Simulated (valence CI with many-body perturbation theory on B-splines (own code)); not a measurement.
# Forbidden lines of Pa²⁰⁺

Method: configuration interaction combined with many-body perturbation theory (CI+MBPT): three valence electrons over a frozen Dirac-Fock core [Xe] 4f14, radial functions for each j: 9 s, 9 p, 10 d, 8 f, 5 g, 3 h, 1 i, with the one-electron correlation potential Σ1, the two-electron term Σ2, the three-electron term Σ3, Breit, model QED; selected CI, second order for the rest (own B-spline code, finite nucleus).

No measured spectrum was set against this ion. As an estimate, terms of the open shell hold to 2 to 4 % of their energy, and close levels can change places. Only levels of the ground parity were solved; by the run's estimate the other parity begins above the list, which can be wrong where configurations are misplaced.

Lines 1 to 50 of 60 in falling wavelength, among levels below 278580 cm⁻¹, chosen from the decays that carry over 1 % of a level's rate. Wavelengths and rates use the calculated energies, so an error of 3000 cm⁻¹ moves a line at 5662 nm by 170 % and its rate by three times that or more. Electric multipoles are in the length gauge, E1 and E2 with the static RPA response of the core. Weak lines are less certain than strong ones. Lines between different terms over intervals too small for the method are left out, as are lines whose strength nearly cancels. Intervals below about 3000 cm⁻¹, as at the head of this list, are uncertain by tens of per cent. The highest levels of a list are the least certain.

Levels are named by their leading jj configuration (3d3/2^4 stands for four electrons in 3d with j = 3/2), which in mixed levels can hold well under half, so a name can repeat and another be missing. Letters in brackets count levels of one name in rising energy.

```tsv
λ vac (nm)	Upper	Lower	Type	A (s⁻¹)	Branch %
5662	(5d3/2^2 5d5/2) J=9/2	(5d3/2^2 5d5/2) J=7/2	M1	4.24e-02	99.8
596.2	(5d3/2^2 5d5/2) J=7/2	(5d3/2^2 5d5/2) J=5/2 [a]	M1	7.23e+01	92.3
490.1	(5d3/2 5d5/2^2) J=5/2 [b]	(5d3/2 5d5/2^2) J=3/2 [a]	M1	6.10e+01	1.2
271.0	(5d3/2^2 5d5/2) J=5/2 [b]	(5d3/2^2 5d5/2) J=7/2	M1	4.75e+01	3.9
263.2	(5d3/2 5d5/2^2) J=7/2 [b]	(5d3/2 5d5/2^2) J=7/2 [a]	M1	1.21e+02	2.8
248.5	(5d3/2 5d5/2^2) J=3/2 [a]	(5d3/2^2 5d5/2) J=5/2 [b]	M1	1.93e+02	1.2
243.0	(5d5/2^3) J=3/2	(5d3/2 5d5/2^2) J=3/2 [b]	M1	2.94e+02	1.7
231.7	(5d3/2^2 5d5/2) J=5/2 [b]	(5d3/2^2 5d5/2) J=3/2	M1	3.35e+02	27.3
207.9	(5d3/2 5d5/2^2) J=3/2 [b]	(5d3/2 5d5/2^2) J=1/2	M1	3.32e+02	3.1
204.7	(5d3/2 5d5/2^2) J=5/2 [a]	(5d3/2^2 5d5/2) J=5/2 [b]	M1	1.23e+03	15.6
189.9	(5d3/2 5d5/2^2) J=3/2 [b]	(5d3/2 5d5/2^2) J=3/2 [a]	M1	5.38e+02	5.1
186.3	(5d3/2^2 5d5/2) J=5/2 [b]	(5d3/2^2 5d5/2) J=5/2 [a]	M1	8.44e+01	6.9
171.1	(5d5/2^3) J=5/2	(5d3/2 5d5/2^2) J=3/2 [b]	M1	8.19e+02	3.5
164.9	(5d3/2 5d5/2^2) J=5/2 [b]	(5d3/2^2 5d5/2) J=5/2 [b]	M1	1.89e+03	36.1
162.1	(5d5/2^3) J=9/2	(5d3/2 5d5/2^2) J=11/2	M1	5.05e+02	3.1
160.3	(5d3/2 5d5/2^2) J=7/2 [a]	(5d3/2^2 5d5/2) J=7/2	M1	2.37e+03	18.2
159.1	(5d3/2^2 5d5/2) J=5/2 [a]	(5d3/2^3) J=3/2	M1	6.46e+03	100.0
157.5	(5d3/2 5d5/2^2) J=7/2 [b]	(5d3/2^2 5d5/2) J=5/2 [b]	M1	4.43e+02	10.4
147.2	(5d3/2 5d5/2^2) J=9/2	(5d3/2^2 5d5/2) J=9/2	M1	4.58e+03	61.6
143.5	(5d3/2 5d5/2^2) J=9/2	(5d3/2^2 5d5/2) J=7/2	M1	2.84e+03	38.3
136.3	(5d3/2^2 5d5/2) J=3/2	(5d3/2^3) J=3/2	M1	5.29e+03	99.6
136.2	(5d5/2^3) J=3/2	(5d3/2 5d5/2^2) J=5/2 [b]	M1	5.79e+02	3.4
133.6	(5d3/2 5d5/2^2) J=3/2 [a]	(5d3/2^2 5d5/2) J=1/2	M1	1.68e+03	10.2
127.9	(5d5/2^3) J=9/2	(5d3/2 5d5/2^2) J=9/2	M1	6.47e+03	39.7
126.3	(5d3/2 5d5/2^2) J=7/2 [a]	(5d3/2^2 5d5/2) J=5/2 [a]	M1	1.06e+04	81.7
125.9	(5d3/2 5d5/2^2) J=1/2	(5d3/2^2 5d5/2) J=1/2	M1	9.71e+03	93.5
125.6	(5d3/2^2 5d5/2) J=7/2	(5d3/2^3) J=3/2	E2	6.00e+00	7.7
122.1	(5d3/2^2 5d5/2) J=1/2	(5d3/2^3) J=3/2	M1	1.98e+03	97.9
122.1	(5d3/2^2 5d5/2) J=1/2	(5d3/2^3) J=3/2	E2	2.83e+01	1.4
119.9	(5d3/2 5d5/2^2) J=3/2 [a]	(5d3/2^2 5d5/2) J=3/2	M1	9.82e+03	59.5
118.5	(5d3/2 5d5/2^2) J=11/2	(5d3/2^2 5d5/2) J=9/2	M1	3.19e+03	99.1
117.4	(5d5/2^3) J=3/2	(5d3/2 5d5/2^2) J=5/2 [a]	M1	5.76e+03	33.5
117.0	(5d5/2^3) J=9/2	(5d3/2 5d5/2^2) J=7/2 [a]	M1	9.16e+03	56.2
116.6	(5d3/2 5d5/2^2) J=5/2 [a]	(5d3/2^2 5d5/2) J=7/2	M1	3.57e+02	4.5
113.8	(5d5/2^3) J=5/2	(5d3/2 5d5/2^2) J=7/2 [b]	M1	2.27e+03	9.6
113.7	(5d3/2 5d5/2^2) J=1/2	(5d3/2^2 5d5/2) J=3/2	M1	5.33e+02	5.1
112.0	(5d5/2^3) J=3/2	(5d3/2 5d5/2^2) J=1/2	M1	3.86e+03	22.4
110.3	(5d5/2^3) J=5/2	(5d3/2 5d5/2^2) J=5/2 [b]	M1	3.55e+03	15.0
108.7	(5d3/2 5d5/2^2) J=5/2 [a]	(5d3/2^2 5d5/2) J=3/2	M1	5.32e+03	67.6
107.6	(5d3/2 5d5/2^2) J=3/2 [b]	(5d3/2^2 5d5/2) J=5/2 [b]	M1	5.59e+03	52.8
106.6	(5d5/2^3) J=3/2	(5d3/2 5d5/2^2) J=3/2 [a]	M1	6.32e+03	36.7
106.5	(5d3/2 5d5/2^2) J=3/2 [a]	(5d3/2^2 5d5/2) J=5/2 [a]	M1	4.61e+03	27.9
102.5	(5d3/2 5d5/2^2) J=5/2 [b]	(5d3/2^2 5d5/2) J=7/2	M1	2.84e+03	54.3
101.4	(5d3/2 5d5/2^2) J=7/2 [b]	(5d3/2^2 5d5/2) J=9/2	M1	1.57e+03	36.8
99.62	(5d3/2 5d5/2^2) J=7/2 [b]	(5d3/2^2 5d5/2) J=7/2	M1	1.69e+03	39.6
97.58	(5d5/2^3) J=5/2	(5d3/2 5d5/2^2) J=5/2 [a]	M1	5.95e+03	25.1
97.53	(5d3/2 5d5/2^2) J=5/2 [a]	(5d3/2^2 5d5/2) J=5/2 [a]	M1	7.68e+02	9.8
90.01	(5d5/2^3) J=5/2	(5d3/2 5d5/2^2) J=3/2 [a]	M1	6.69e+03	28.3
87.48	(5d3/2 5d5/2^2) J=5/2 [b]	(5d3/2^2 5d5/2) J=5/2 [a]	M1	3.52e+02	6.7
85.81	(5d3/2^2 5d5/2) J=5/2 [b]	(5d3/2^3) J=3/2	M1	7.39e+02	60.1
```

The calculation behind this took 84 s of wall time on one thread of AMD EPYC 7B13 (Zen 3). The host was shared, so the time is rough.
